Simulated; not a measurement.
Reactions of `BCCCCl`.

Isolated molecules relaxed with PBE0-D4/def2-TZVP; ΔE leaves out vibrations. CBS: MP2 limit from def2 TZ/QZ plus the TZ coupled-cluster correction, frozen cores. This one scheme is used for every species. One conformer a species, not always the lowest. Close contacts that the SMILES don't draw, and that count in the energies: H···Al 2.02 Å in `B[NH][Al]([F])[SH]`.

(1) Order these by ΔE at CCSD(T)/CBS, lowest first. (An estimate is asked.)
A. `BCCCCl` + `C=C(F)S` → `BC(=C)S` + `FCCCCl`
B. `BCCCCl` + H₂ → `CCCCl` + BH₃
C. `BCCCCl` → `CB(C)CCl`
D. `BCCCCl` + `N=C(O)[SiH3]` → `B/N=C(/O)[SiH3]` + `CCCCl`
E. `BCCCCl` + H–F → `FCCCCl` + BH₃
F. `BCCCCl` + `O[Si](O)(O)F` → `B[Si](O)(O)F` + `OCCCCl`
G. `BCCCCl` + H–F → `FCCCl` + `BC`
H. `BCCCCl` + `[NH2][Al]([F])[SH]` → `B[NH][Al]([F])[SH]` + `CCCCl`

Largest T1 diagnostic: 0.015, for `B/N=C(/O)[SiH3]`.

Results:

(1) H (-29.6 kcal/mol), D (-25.8 kcal/mol), C (-23.3 kcal/mol), A (-7.7 kcal/mol), B (-3.3 kcal/mol), G (+11.0 kcal/mol), E (+21.2 kcal/mol), F (+56.0 kcal/mol).

Wall times of runs on species here: PBE0-D4/def2-TZVP vibrational analysis (13 runs), 0.15 s to 3.3 min each. They ran on 2 to 4 threads of various Arm Neoverse and Intel Xeon processors (where recorded). Some shared hosts; development build.
